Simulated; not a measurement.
These are the eigenvalues of the occupied orbitals of an atom or ion with whole-number occupations (eV). Calculated with a radial shooting solver on a logarithmic mesh with Libxc functionals: scalar-relativistic Kohn-Sham, PBEsol, spin-polarised, spherical densities, finite nucleus; Fermi nuclear charge, rms radius of each element as measured or else 0.836 A^(1/3) + 0.57 fm.

1s up: -206788.2
1s down: -206788.2
2s up: -42680.57
2s down: -42680.56
2p up: -31415.32
2p down: -31415.30
3s up: -11519.70
3s down: -11519.69
3p up: -8526.589
3p down: -8526.577
3d up: -6811.231
3d down: -6811.220
4s up: -3339.777
4s down: -3339.762
4p up: -2372.640
4p down: -2372.624
4d up: -1721.070
4d down: -1721.053
4f up: -1129.928
4f down: -1129.912
5s up: -893.8351
5s down: -893.8059
5p up: -569.3135
5p down: -569.2856
5d up: -329.3844
5d down: -329.3487
6s up: -176.3637
6s down: -176.2873
5f up: -111.6916
5f down: -111.6431
6p up: -85.7213
6p down: -85.6551
6d up: -21.6759
6d down: -21.3372
7s up: -18.7940
7s down: -17.6989
7p up: -4.8247

Which element is it, and in what charge state? The configuration may be excited. Open shells, if any, are filled with parallel spins first.

Answer. Z = 115, moscovium, charge 0: Mc in [Rn] 5f14 6d10 7s2 7p3. The list shows which subshells hold electrons but not how many an open one holds; the 1s level, -7599.3 hartree, gives Z - s = 123.3 by -(Z - s)^2/2, which with screening and relativity narrows Z to a few neighbours, and the depths of the outer levels then fix element, charge and occupations together.

The run behind this took 0.44 s of wall time on one thread (processor not recorded).
